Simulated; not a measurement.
A set of 12 reactions (ligand exchange), with CCSD(T)/CBS values in kJ/mol:

```csv
reaction,ΔE
`B[CH2][AlH][CH3]` + `NC(F)S` → `BNC(F)S` + `[CH3][AlH][CH3]`,-94.0
`[CH3][AlH][O]BN` + H₂S → `[CH3][AlH][SH]` + `NBO`,21.1
`O[B]([AlH2])CCl` + `N=CO` → `N=C[O][AlH2]` + `OBCCl`,-152.8
`[SiH3][SbH2]` + `O[SiH2][SeH]` → `O[SiH2][Se][SiH3]` + `[SbH3]`,-30.5
`C[BH][SnH2][GaH2]` + `C=N` → `C=NBC` + `[GaH2][SnH3]`,-106.7
`B[Si](O)(F)OC` + `C=C=CN` → `BNC=C=C` + `CO[SiH](O)F`,-184.8
`[AlH2][S][AlH][SiH3]` + H₂S → `[SiH3][AlH][SH]` + `[AlH2][SH]`,9.3
`CNC(N)[SiH3]` + `O[BH][AlH2]` → `[AlH2][BH]O[SiH3]` + `CNCN`,-103.9
`C[CH2][Ge][F]` + CH₃OH → `C[O][Ge][F]` + `CC`,-131.0
`[OH][Ga]([OH])[SeH]` + PH₃ → `P[SeH]` + `[OH][GaH][OH]`,82.4
`O[SiH](I)[SiH2]F` + CH₃OH → `CO[SiH2]F` + `O[SiH2]I`,-125.8
`[OH][Ga]([OH])[SeH]` + H–F → `[OH][Ga]([OH])[F]` + H₂Se,28.9
```

Isolated molecules relaxed with PBE0-D4/def2-TZVP; ΔE leaves out vibrations. CBS: MP2 limit from def2 TZ/QZ plus the TZ coupled-cluster correction, frozen cores. This one scheme is used for every species. Functionals use def2-TZVPP. B3LYP here is the variant with VWN-RPA as its local correlation; programs differ in this. Elements past krypton have def2 core potentials. For Ga, Ge, I, Sb, Se, Sn outer-core shells are correlated without core-valence functions, which leaves a few kJ/mol of doubt a bond. Scalar relativity is left out up to krypton. Each species was taken in one conformer, which may not be the lowest. Close contacts that the SMILES don't draw, and that count in the energies: Cl···Al 2.60 Å in `O[B]([AlH2])CCl`; H···Al 2.01 Å in `[AlH2][S][AlH][SiH3]`.

Question: Give the mean, mean absolute and largest difference (level minus CCSD(T)/CBS, kJ/mol) for: PBE0-D4, B3LYP-D4, ωB97M-V, B2PLYP, PBE, r2SCAN, HF/def2-TZVPP, MP2/def2-TZVPP, SCS-MP2/def2-TZVPP, CCSD(T)/def2-TZVPP, HF/def2-QZVPP, MP2/def2-QZVPP, HF/CBS(def2), CCSD/CBS(def2). (Best estimate.)

Answer: Computed: 
```json
{"level": "PBE0-D4", "mean": "2.9", "mean absolute": "7.3", "largest": "17.2"}
{"level": "B3LYP-D4", "mean": "-3.9", "mean absolute": "5.4", "largest": "-19.8"}
{"level": "ωB97M-V", "mean": "-2.8", "mean absolute": "4.0", "largest": "-13.8"}
{"level": "B2PLYP", "mean": "-6.4", "mean absolute": "7.3", "largest": "-16.2"}
{"level": "PBE", "mean": "1.5", "mean absolute": "10.5", "largest": "-21.0"}
{"level": "r2SCAN", "mean": "-2.7", "mean absolute": "5.2", "largest": "-20.7"}
{"level": "HF/def2-TZVPP", "mean": "-10.8", "mean absolute": "13.6", "largest": "-30.4"}
{"level": "MP2/def2-TZVPP", "mean": "-3.5", "mean absolute": "4.4", "largest": "-9.7"}
{"level": "SCS-MP2/def2-TZVPP", "mean": "-5.3", "mean absolute": "6.6", "largest": "-12.3"}
{"level": "CCSD(T)/def2-TZVPP", "mean": "-1.5", "mean absolute": "2.6", "largest": "-8.7"}
{"level": "HF/def2-QZVPP", "mean": "-11.6", "mean absolute": "14.2", "largest": "-32.2"}
{"level": "MP2/def2-QZVPP", "mean": "-3.0", "mean absolute": "3.4", "largest": "-8.7"}
{"level": "HF/CBS(def2)", "mean": "-11.7", "mean absolute": "14.3", "largest": "-32.4"}
{"level": "CCSD/CBS(def2)", "mean": "-0.9", "mean absolute": "2.0", "largest": "-4.6"}
```

The largest T1 diagnostic in the set is 0.015, for `C[O][Ge][F]` (customary mark 0.02).

CCSD(T)/CBS is a level of theory with its own doubt, and the functionals carry their triple-zeta basis error, so these figures describe this set and don't rank the functionals.

Wall times of runs on species here (2 to 15 atoms): PBE0-D4/def2-TZVPP single point (45 runs), 0.15 to 14 s each on 2 to 4 threads, plus one NVIDIA H100 GPU for one of the runs; B97M-V/def2-TZVPP single point (38 runs), 0.45 to 75 s each on 2 to 4 threads, plus one NVIDIA H100 GPU for one of the runs; wB97M-V/def2-TZVPP single point (45 runs), 0.55 to 29 s each on 2 to 4 threads, plus one NVIDIA H100 GPU for one of the runs; MP2/def2-QZVPP single point (32 runs), 3.4 to 48 s each on 2 to 4 threads, plus one NVIDIA H100 GPU for 2 of the runs; PBE0-D4/def2-TZVP relaxation (44 runs), 0.6 s to 3.1 min each on 2 to 4 threads, plus one NVIDIA H100 GPU for 2 of the runs; PBE0-D4/def2-TZVP vibrational analysis (38 runs), 1.2 s to 4.4 min each on 2 to 4 threads, plus one NVIDIA H100 GPU for 2 of the runs. They ran on various AMD EPYC, Arm Neoverse and Intel Xeon processors (where recorded). Some hosts and some GPUs were shared, and the program was a development build.
